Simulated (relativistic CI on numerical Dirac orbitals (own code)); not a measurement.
Inner-shell lines of Mo21+

These numbers are calculated, not measured: Dirac-Coulomb-Breit CI, KLI orbitals optimised for each configuration, a model potential for QED, valence Slater integrals scaled by 0.9 (own radial code, finite nucleus).

CI space (outside the closed core 1s2 2p6 3s2 3p6): 2s2 3d3, 2s 3d3 4p. Levels of other configurations are missing.

The table holds the strongest lines. The upper levels have an inner-shell vacancy. Auger decay, open to those above the ionisation limit, is not computed, and radiative decays to configurations outside the model are missing too. Absolute energies can be off by a few tenths of a per cent, so close lines can change order. LS names give the leading component, which can be well under half, for lower levels too. Brackets number the levels in order of energy.

| λ (Å) | Upper | Lower | A (s⁻¹) | gA (s⁻¹) |
| --- | --- | --- | --- | --- |
| 3.94242 | 2s 3d3 4p 6G°_11/2 [29] | 2s2 3d3 4F_9/2 [4] | 3.59e+12 | 4.30e+13 |
| 3.93827 | 2s 3d3 4p 4H°_13/2 [74] | 2s2 3d3 2H_11/2 [12] | 3.18e+12 | 4.46e+13 |
| 3.93299 | 2s 3d3 4p 4G°_9/2 [49] | 2s2 3d3 4F_7/2 [3] | 4.41e+12 | 4.41e+13 |
| 3.93201 | 2s 3d3 4p 4F°_9/2 [58] | 2s2 3d3 4F_9/2 [4] | 7.13e+12 | 7.13e+13 |
| 3.9319 | 2s 3d3 4p 4G°_5/2 [39] | 2s2 3d3 4F_3/2 [1] | 7.19e+12 | 4.31e+13 |
| 3.93159 | 2s 3d3 4p 4F°_7/2 [53] | 2s2 3d3 4F_7/2 [3] | 6.19e+12 | 4.95e+13 |
| 3.92919 | 2s 3d3 4p 2H°_11/2 [100] | 2s2 3d3 2H_9/2 [8] | 6.50e+12 | 7.80e+13 |
| 3.92905 | 2s 3d3 4p 2H°_11/2 [132] | 2s2 3d3 2H_11/2 [12] | 8.44e+12 | 1.01e+14 |
| 3.92902 | 2s 3d3 4p 4G°_11/2 [145] | 2s2 3d3 2G_9/2 [13] | 4.25e+12 | 5.11e+13 |
| 3.92887 | 2s 3d3 4p 2H°_9/2 [99] | 2s2 3d3 2G_7/2 [7] | 4.84e+12 | 4.84e+13 |
| 3.92795 | 2s 3d3 4p 2H°_9/2 [111] | 2s2 3d3 2H_9/2 [8] | 8.36e+12 | 8.36e+13 |
| 3.92722 | 2s 3d3 4p 2I°_13/2 [144] | 2s2 3d3 2H_11/2 [12] | 6.25e+12 | 8.75e+13 |
| 3.92721 | 2s 3d3 4p 2G°_9/2 [182] | 2s2 3d3 2F_7/2 [16] | 4.67e+12 | 4.67e+13 |
| 3.92713 | 2s 3d3 4p 2G°_7/2 [183] | 2s2 3d3 2F_7/2 [16] | 6.46e+12 | 5.17e+13 |
| 3.92706 | 2s 3d3 4p 2D°_5/2 [184] | 2s2 3d3 2F_7/2 [16] | 8.15e+12 | 4.89e+13 |
| 3.92703 | 2s 3d3 4p 2F°_7/2 [185] | 2s2 3d3 2F_5/2 [17] | 6.85e+12 | 5.48e+13 |
| 3.92592 | 2s 3d3 4p 2F°_7/2 [224] | 2s2 3d3 2D_5/2 [18] | 8.50e+12 | 6.80e+13 |
| 3.92534 | 2s 3d3 4p 2F°_5/2 [226] | 2s2 3d3 2D_3/2 [19] | 9.94e+12 | 5.97e+13 |
| 3.91913 | 2s 3d3 4p 2I°_13/2 [188] | 2s2 3d3 2H_11/2 [12] | 4.26e+12 | 5.96e+13 |
| 3.91618 | 2s 3d3 4p 4G°_11/2 [152] | 2s2 3d3 4F_9/2 [4] | 3.60e+12 | 4.32e+13 |

The run behind this took 0.15 s of wall time on one thread (processor not recorded).
